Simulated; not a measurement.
`C=C[Si](N)(O)F` + NH₃ → `N[Si](N)(O)F` + `C=C`  (ligand exchange at the Si–C bond)

Isolated molecules relaxed with PBE0-D4/def2-TZVP; ΔE leaves out vibrations. CCSD(T)/CBS is the MP2 limit (def2-TZVPP, def2-QZVPP) plus CCSD(T) − MP2 in def2-TZVPP, frozen cores. This one scheme is used for every species. DFT in def2-TZVPP. HSE06 is defined as in plane-wave codes. Each species was taken in one conformer, which may not be the lowest.

| level | ΔE (kcal/mol) | difference from CCSD(T)/CBS |
| --- | --- | --- |
| BLYP-D4 | -15.0 | 1.1 |
| r2SCAN-D4 | -16.0 | 0.1 |
| ωB97M-V | -16.3 | -0.2 |
| r2SCANh | -16.6 | -0.5 |
| HSE06 | -15.8 | 0.3 |
| BHLYP | -18.4 | -2.3 |
| CAM-B3LYP | -18.0 | -1.9 |
| MP2/def2-SVP | -15.8 | 0.3 |
| CCSD/def2-SVP | -16.2 | -0.1 |
| SCS-MP2/def2-QZVPP | -16.5 | -0.4 |
| CCSD(T)/CBS | -16.1 | 0 |

Largest T1 diagnostic among the species: 0.011.

The D4 term adds +1.1 kcal/mol with B3LYP and +0.7 kcal/mol with PBE0; it sums over pairs of atoms, weighted by their polarisabilities, and B3LYP, whose exchange is more repulsive, gets the larger term. From r2SCAN to r2SCAN0 (25 % exact exchange), in def2-TZVPP and without D4, ΔE moves by −0.7 kcal/mol. In def2-TZVPP, CCSD(T) changes the Hartree–Fock value by +3.7 kcal/mol (the triples alone add +0.7 kcal/mol) and MP2 changes it by +3.6 kcal/mol.

B3LYP here is the variant with VWN-RPA as its local correlation; programs differ in this.

CCSD(T)/CBS has its own doubt, a few kJ/mol and more with outer-core shells, so smaller differences from it don't rank the levels.

Wall times of runs on species here (4 to 12 atoms): BLYP-D4/def2-TZVPP single point (4 runs), 0.46 to 2.9 s each; r2SCAN-D4/def2-TZVPP single point (4 runs), 1.1 to 6.5 s each; PBE0-D4/def2-TZVP relaxation (4 runs), 2.4 to 55 s each; CCSD(T)/def2-TZVPP single point (4 runs), 1.6 s to 6.5 min each. They ran on 2 to 4 threads of AMD EPYC 7R13 or Arm Neoverse V1 (where recorded). Some hosts were shared, and the program was a development build.
